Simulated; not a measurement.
A set of 12 reactions (ligand exchange), with CCSD(T)/CBS values in kJ/mol:

```
                                                                            reaction      ΔE
                    `[CH3][Al]([OH])[CH2]Cl` + CH₃OH → `C[O][Al]([CH3])[OH]` + `CCl`  -135.3
                   `C=C(C)[SiH3]` + `O[SiH2][SiH3]` → `[SiH3]O[SiH2][SiH3]` + `C=CC`  -108.3
                         `C[CH2][Ga]([OH])[OH]` + NH₃ → `[NH2][Ga]([OH])[OH]` + `CC`   -43.0
 `O[Si@H](Cl)C[Si@@H](O)F` + `C[SiH](N)O` → `C[Si@H](O)N[Si@@H](O)F` + `C[SiH](O)Cl`   -68.7
                      `O[BH][GeH2][CH2]O` + `N[SiH3]` → `OBN[SiH3]` + `O[CH2][GeH3]`  -132.1
                                            `[SiH3]NBS` + CH₃SH → `CS[SiH3]` + `NBS`   -12.0
                                            `F[SiH](F)Br` + H–F → `F[SiH](F)F` + HBr   -60.4
 `O[SiH](O)N[SiH](Cl)Cl` + `O[Si](F)(F)F` → `O[SiH](O)O[Si](F)(F)F` + `N[SiH](Cl)Cl`   -58.0
                                 `FC([SiH3])B[SiH3]` + H–F → `FB[SiH3]` + `FC[SiH3]`  -107.4
                              `F[SiH](F)Br` + `O[SiH2]F` → `F[SiH2]O[SiH](F)F` + HBr   -41.7
`O[SiH2][SiH2]O[SiH3]` + `[NH2][GaH][OH]` → `[NH2][GaH][O][SiH2]O` + `[SiH3]O[SiH3]`  -151.7
                                               `[SiH3]NBS` + H–F → `FBS` + `N[SiH3]`    -9.6
```

Calculated with an electronic-structure code (gas phase, PBE0-D4/def2-TZVP geometries, no zero-point term in ΔE). CCSD(T)/CBS is the MP2 limit (def2-TZVPP, def2-QZVPP) plus CCSD(T) − MP2 in def2-TZVPP, frozen cores. This one scheme is used for every species. DFT in def2-TZVPP. For Br, Ga, Ge outer-core shells are correlated without core-valence functions, which leaves a few kJ/mol of doubt a bond. Scalar relativity is left out up to krypton. One conformer a species, not always the lowest. Close contacts that the SMILES don't draw, and that count in the energies: Cl···Al 2.60 Å in `[CH3][Al]([OH])[CH2]Cl`.

Problem. Give the mean, mean absolute and largest difference (level minus CCSD(T)/CBS, kJ/mol) for: PBE-D4, ωB97X-V, B2PLYP, PBE, r2SCAN, PBE0, MP2/def2-TZVPP, SCS-MP2/def2-TZVPP, CCSD/def2-TZVPP, CCSD(T)/def2-TZVPP, HF/def2-QZVPP, SCS-MP2/def2-QZVPP, HF/CBS(def2), MP2/CBS(def2). (An estimate is asked.)

Solution. The program gave:
```csv
level,mean,mean absolute,largest
PBE-D4,8.4,10.9,28.8
ωB97X-V,-2.2,3.3,-10.3
B2PLYP,-6.0,6.1,-17.8
PBE,6.3,9.7,28.3
r2SCAN,-1.3,3.6,-12.0
PBE0,2.6,5.6,17.0
MP2/def2-TZVPP,-1.8,2.8,-11.0
SCS-MP2/def2-TZVPP,-5.7,6.4,-13.8
CCSD/def2-TZVPP,-5.0,5.8,-12.2
CCSD(T)/def2-TZVPP,-2.2,3.0,-6.9
HF/def2-QZVPP,-21.3,23.0,-54.7
SCS-MP2/def2-QZVPP,-5.0,5.5,-12.0
HF/CBS(def2),-21.5,23.2,-54.7
MP2/CBS(def2),0.5,3.3,-7.3
```

The largest T1 diagnostic in the set is 0.014, for `FB[SiH3]` (customary mark 0.02).

CCSD(T)/CBS is a level of theory with its own doubt, and the functionals carry their triple-zeta basis error, so these figures describe this set and don't rank the functionals.

Wall-clock times of runs on species here (2 to 15 atoms): PBE-D4/def2-TZVPP single point (42 runs), 0.2 to 4.9 s each on 2 to 4 threads, plus one NVIDIA H100 GPU for 4 of the runs; PBE0-D4/def2-TZVPP single point (42 runs), 0.15 to 6.5 s each on 2 to 4 threads, plus one NVIDIA H100 GPU for 4 of the runs; MP2/def2-QZVPP single point (33 runs), 4.2 to 45 s each on 2 to 4 threads, plus one NVIDIA H100 GPU for 4 of the runs; PBE0-D4/def2-TZVP relaxation (42 runs), 0.76 s to 3.7 min each on 2 to 4 threads, plus one NVIDIA H100 GPU for 4 of the runs; CCSD(T)/def2-QZVPP single point (9 runs), 0.75 s to 4.8 min each on 2 to 4 threads; PBE0-D4/def2-TZVP vibrational analysis (35 runs), 1.2 s to 4 min each on 2 to 4 threads, plus one NVIDIA H100 GPU for one of the runs. They ran on various AMD EPYC, Arm Neoverse and Intel Xeon processors (where recorded). Some hosts and some GPUs were shared, so the times are rough. The program was a development build.
